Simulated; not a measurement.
One composition, many first guesses: SiH2Cl. Multiplicity 2 throughout.

Level of theory: PBE/def2-TZVP, unrestricted.

```json
[
 {"": "A", "start": "pyramidal, angles summing to 284°", "first stationary point": "minimum", "final structure": "same bonds, pyramidal, angles summing to 328°", "point group": "Cs", "ΔE (kcal/mol)": "0.0"},
 {"": "B", "start": "T-shaped, trans H/H", "first stationary point": "first-order saddle (C2v; trigonal planar; against the end: sorted bond angles differing by up to 15°)", "final structure": "same bonds, pyramidal, angles summing to 328°", "point group": "Cs", "ΔE (kcal/mol)": "0.0"},
 {"": "C", "start": "trigonal planar", "first stationary point": "first-order saddle (C2v; trigonal planar; against the end: sorted bond angles differing by up to 15°)", "final structure": "same bonds, pyramidal, angles summing to 328°", "point group": "Cs", "ΔE (kcal/mol)": "0.0"},
 {"": "D", "start": "T-shaped, trans Cl/H", "first stationary point": "first-order saddle (C2v; trigonal planar; against the end: sorted bond angles differing by up to 15°)", "final structure": "same bonds, pyramidal, angles summing to 328°", "point group": "Cs", "ΔE (kcal/mol)": "0.0"}
]
```

A symmetric start tends to keep its symmetry and may stop on a saddle point; such points were followed down their imaginary modes. ΔE is the electronic energy of the final structure above the lowest one found. Bonds are judged by distance (1.2 times the sum of covalent radii, 1.32 for bridging hydrogen, 1.5 where pieces are held stiffly; atoms across a flat four-ring of two O, N, S or halogen bridges, and doubly bridged s-block atoms, are not joined). An optimiser finds the nearest stationary point, so a lower structure may exist.
